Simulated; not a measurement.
All-electron atom: Md II in [Rn] 5f13 7s1 (the NIST ground configuration).

Method: scalar-relativistic Kohn-Sham, PBE, spin-unpolarised, spherical densities, point nucleus; computed with a radial shooting solver on a logarithmic mesh with Libxc functionals.

Energy parts (hartree):
total: -35653.7553
kinetic: 44093.5891
electron-nucleus: -92247.8130
Hartree: 13061.8226
exchange-correlation: -561.3539

Orbitals (lengths in bohr, moments of r in powers of bohr):
| orbital | occ. | eigenvalue (hartree) | <r> |
|---|---|---|---|
| 1s | 2 | -5391.114 | 0.01176 |
| 2s | 2 | -1046.151 | 0.04938 |
| 2p | 6 | -834.2577 | 0.04751 |
| 3s | 2 | -271.8298 | 0.1278 |
| 3p | 6 | -214.3273 | 0.1346 |
| 3d | 10 | -172.0744 | 0.1231 |
| 4s | 2 | -72.98192 | 0.2743 |
| 4p | 6 | -54.30902 | 0.3003 |
| 4d | 10 | -38.20615 | 0.3102 |
| 4f | 14 | -22.02566 | 0.2995 |
| 5s | 2 | -16.98533 | 0.5552 |
| 5p | 6 | -10.99072 | 0.6321 |
| 5d | 10 | -5.45402 | 0.7294 |
| 6s | 2 | -2.53505 | 1.227 |
| 6p | 6 | -1.18354 | 1.582 |
| 5f | 13 | -0.45249 | 1.084 |
| 7s | 1 | -0.35573 | 3.450 |
| 6d | 0 | -0.22428 | 3.059 |
| 7p | 0 | -0.18919 | 4.928 |

The highest occupied level is 7s at -9.680 eV. For comparison, the ionisation energy in NIST's Atomic Spectra Database is 12.4 eV (semi-empirical). In exact Kohn-Sham theory the highest level is minus the ionisation energy, but local and semilocal functionals leave it too shallow, through self-interaction and a potential that decays too fast; potentials with the right tail come closer. Summed over all electrons, <r^2> = 65.96 bohr^2, which gives a Langevin (diamagnetic) susceptibility term of -52.2 x 10^-6 cm^3/mol. The density falls to 0.001 e/bohr^3 at r = 4.31 bohr.

Beside tabulated values, note that spin-unpolarised runs miss the spin-polarisation part of the exchange energy of open shells, and scalar-relativistic runs lack spin-orbit coupling.

Time and hardware: the calculation behind this needed 0.24 s (wall time) on one thread (processor not recorded).
